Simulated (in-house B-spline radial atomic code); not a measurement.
RPA and G0W0 for the francium ion Fr⁺, [Xe] 4f14 5d10 6s2 6p6, as one setting changes: the highest l of the empty states. Start: PBE. A dash marks a level of low quasi-particle weight. Computed with an all-electron radial atomic-structure program (B-spline basis): all electrons, scalar-relativistic (spin-free one-electron X2C), finite nucleus, each spin shell either full or empty, empty states to the listed l with an (l + 1/2)⁻⁴ tail; G0W0 by contour deformation at full frequency.

Without the two-electron picture change, the correlation of inner shells comes somewhat too large for so heavy an element.

Spin-orbit coupling, left out, splits p levels strongly here.

```csv
highest l of the empty states,RPA summed (Eh),RPA extrapolated (Eh),G0W0 level (eV)
5,-6.6497,-7.8183,6p -22.249
6,-7.0788,-7.8159,6p -22.245
7,-7.312,-7.7885,6p -22.235
8,-7.4447,-7.7597,6p -22.229
9,?,?,?
10,?,?,?
11,-7.6034,-7.7086,6p -22.222
```

Q: What belongs in the row for 10?

A: RPA summed (Eh): -7.5721; RPA extrapolated (Eh): -7.7198; G0W0 level (eV): 6p -22.223.

Q: What belongs in the row for 9?

A: RPA summed (Eh): -7.5234; RPA extrapolated (Eh): -7.7358; G0W0 level (eV): 6p -22.225.

Run times: 7 timed runs behind this took 6.7 to 12 s of wall time each (median 9.4 s), on one thread of Arm Neoverse N1. The hosts were shared with other jobs, which can slow a run.
